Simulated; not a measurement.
CHCl$_{2}$NSn, SMILES `N#[C][SnH]([Cl])[Cl]`, one more setting.

```yaml
crystal:
  periodic: [false, false, false]
  atoms:
    - {symbol: N, position_ang: [1.888131, -1.605741, 0.740049]}
    - {symbol: C, position_ang: [1.110410, -0.994815, 0.634274]}
    - {symbol: Sn, position_ang: [-0.484646, 0.314370, 0.081247]}
    - {symbol: Cl, position_ang: [-2.140320, -0.967672, -0.975352]}
    - {symbol: Cl, position_ang: [0.660057, 1.961612, -1.520270]}
    - {symbol: H, position_ang: [-0.902515, 1.297343, 1.199611]}
basis:
  gaussian: {orbitals: def2-SVP}
hamiltonian: {xc: {name: wB97X-V}}
```

```sh
$ dft run in.yaml --threads 4 --pin off --events-out ev --progress --plain --max-ram 10444MiB
```

It prints (some lines left out):

```
Functional definition: wB97X-V
995 factors; integrals over basis functions are off by at most 6.4e-4 eV
225 factors; integrals over basis functions are off by at most 7.0e-6 eV
mean field evaluation 1: about -33397.8643 eV, gradient 4.6e1 eV
mean field evaluation 2: about -33398.6526 eV, gradient 4.6e1 eV
mean field evaluation 4: about -33403.2184 eV, gradient 1.8e0 eV
mean field evaluation 8: about -33403.3552 eV, gradient 1.2e-1 eV
mean field evaluation 16: about -33403.3552 eV, gradient 6.5e-5 eV
mean field -33403.35523988 eV, -1227.5506634580 hartree, gradient 6.5e-5 eV, S^2 0.000000; 0 other end points of the search recorded, 0 dependent functions left out
reference -33403.35523823 eV, -1227.5506633974 hartree; 35, 35 occupied and 60, 60 virtual orbitals, 995 factors
Total energy: -33403.35523823 eV, -1227.5506633974 hartree
```

Hardware: 4 threads of an Arm Neoverse V1 on a shared host. Wall time 4.1 s, peak host memory 0.29 GiB.
